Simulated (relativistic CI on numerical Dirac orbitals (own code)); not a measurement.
Charge states of berkelium

Calculated at this level of theory: Dirac-Coulomb-Breit CI, KLI orbitals optimised for each configuration, model QED (radiative potential, 1s self-energy scaled to tabulated hydrogen-like ionisation energies), valence Slater integrals scaled by 0.9 (own radial code, finite nucleus).

Each species is treated in one configuration, given outside its closed core. Radial values are for the open shell of highest l, unscaled and averaged over j; ζ includes the Breit term. Labels give the leading LS character, summed over repeated terms.

```
  Ion  Configuration  Its lowest level  LS weight (%)  ⟨r⟩ (bohr)  ⟨r²⟩ (bohr²)  F² (cm⁻¹)  F⁴ (cm⁻¹)    g_J  g√(J(J+1))
Bk⁷⁶⁺            3d³   J = 3/2 (mixed)             44      0.1202       0.01671     851200     550300  0.752        1.46
Bk⁷⁷⁺            3d²               ³F2             70      0.1195       0.01652     856400     553800  0.765        1.87
Bk⁷⁸⁺             3d             ²D3/2            100      0.1189       0.01633                        0.775        1.50
Bk⁷⁹⁺         3s²3p⁶               ¹S0            100                                                               0.00
Bk⁸⁰⁺         3s²3p⁵            ²P°3/2            100        0.13       0.01974                        1.309        2.53
Bk⁸¹⁺         3s²3p⁴               ³P2             67      0.1295       0.01959     737300             1.312        3.21
Bk⁸²⁺         3s²3p³   J = 3/2 (mixed)             49       0.129       0.01944     739900             1.315        2.55
Bk⁸³⁺         3s²3p²               ³P0             67      0.1285        0.0193     742400                          0.00
Bk⁸⁴⁺          3s²3p            ²P°1/2            100       0.128       0.01915                        0.629        0.54
Bk⁸⁵⁺            3s²               ¹S0            100                                                               0.00
Bk⁸⁶⁺             3s             ²S1/2            100      0.1259       0.01826                        1.965        1.70
Bk⁸⁷⁺         2s²2p⁶               ¹S0            100                                                               0.00
Bk⁸⁸⁺         2s²2p⁵            ²P°3/2            100     0.04791      0.002849                        1.271        2.46
Bk⁸⁹⁺         2s²2p⁴                 ?              ?           ?             ?          ?          ?      ?           ?
Bk⁹⁰⁺         2s²2p³   J = 3/2 (mixed)             50     0.04743       0.00279  1.923e+06             1.274        2.47
Bk⁹¹⁺         2s²2p²               ³P0             67     0.04719      0.002761  1.933e+06                          0.00
Bk⁹²⁺          2s²2p            ²P°1/2            100     0.04696      0.002734                        0.569        0.49
Bk⁹³⁺            2s²               ¹S0            100                                                               0.00
Bk⁹⁴⁺             2s             ²S1/2            100     0.05004       0.00303                        1.904        1.65
Bk⁹⁵⁺            1s²               ¹S0            100                                                               0.00
```

Q: Fill in the row of Bk⁸⁹⁺.

A: Its lowest level ³P2; LS weight (%) 67; ⟨r⟩ (bohr) 0.04767; ⟨r²⟩ (bohr²) 0.002819; F² (cm⁻¹) 1.913e+06; g_J 1.272; g√(J(J+1)) 3.12.

Run times: 20 timed runs behind this took 0.05 to 0.08 s of wall time each (median 0.07 s), on one thread (processor not recorded).
